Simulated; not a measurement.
Born–Oppenheimer molecular dynamics of CH5GaO2 (9 atoms, charge 0, multiplicity 1). It starts from a relaxed structure.

Computed with RKS B3LYP/def2-SVP.

```
ensemble        : NVT, Langevin thermostat
time step       : 2.5 fs
steps asked     : 40
set temperature : 500 K
friction        : 0.02 /fs
seed            : 268005
```

First frame:

```xyz
9
Properties=species:S:1:pos:R:3
C -0.144 1.462 -0.501
O 0.300 0.225 -1.010
Ga 0.332 -1.323 -0.130
O -0.279 -1.199 1.551
H 0.689 2.189 -0.483
H -0.554 1.392 0.523
H -0.932 1.879 -1.155
H 0.854 -2.598 -0.842
H -0.265 -2.026 2.048
```

Problem. What does the run give?

Solution. All steps were run.

* steps done: 40
* time covered: 100 fs
* mean temperature over the second half: 31357 K
* spread of the potential energy over the second half: 54.2 meV per atom
* mean potential energy of the second half above the start: 997.6 meV per atom

The temperature shot up to 78000 K, far beyond the bath's, so the integration failed: the time step of 2.5 fs is too long for the fastest motions that this run met, and the later frames carry no physical meaning.

Problem. What happens to the structure?

Solution. Parted: O4–H9 0.97 → 47.55 Å. It ends as CH4GaO2 + H. Pairs count as bonded within 1.25 times the sum of covalent radii (0.12 Å more for H–H). This is one draw of velocities; another would differ in detail.

Problem. How do temperature and energy run in time?

Solution. 
| time (fs) | T (K) | potential energy less start (eV) |
| --- | --- | --- |
| 0.0 | 444 | 0.000 |
| 2.5 | 316 | 0.221 |
| 5.0 | 299 | 0.147 |
| 7.5 | 250 | 0.313 |
| 10.0 | 239 | 0.220 |
| 12.5 | 246 | 0.301 |
| 15.0 | 357 | 0.171 |
| 17.5 | 357 | 0.230 |
| 20.0 | 272 | 0.249 |
| 22.5 | 195 | 0.351 |
| 25.0 | 299 | 0.245 |
| 27.5 | 301 | 0.390 |
| 30.0 | 298 | 0.494 |
| 32.5 | 280 | 0.417 |
| 35.0 | 410 | 0.793 |
| 37.5 | 599 | 1.615 |
| 40.0 | 463 | 1.726 |
| 42.5 | 1110 | 0.258 |
| 45.0 | 18521 | 6.753 |
| 47.5 | 77836 | 7.756 |
| 50.0 | 69188 | 8.098 |
| 52.5 | 63161 | 8.322 |
| 55.0 | 56791 | 8.446 |
| 57.5 | 52699 | 8.448 |
| 60.0 | 46836 | 8.534 |
| 62.5 | 42150 | 8.792 |
| 65.0 | 38288 | 9.158 |
| 67.5 | 33804 | 9.454 |
| 70.0 | 30775 | 9.663 |
| 72.5 | 28384 | 9.700 |
| 75.0 | 25910 | 9.681 |
| 77.5 | 24485 | 9.690 |
| 80.0 | 22648 | 9.567 |
| 82.5 | 20900 | 9.332 |
| 85.0 | 19161 | 9.029 |
| 87.5 | 16993 | 8.809 |
| 90.0 | 16036 | 8.729 |
| 92.5 | 14560 | 8.680 |
| 95.0 | 13461 | 8.784 |
| 97.5 | 11799 | 8.810 |
| 100.0 | 10457 | 8.817 |

Run time: 2.9 min on 2 threads of Arm Neoverse N1 (shared host), peak memory 0.23 GiB.
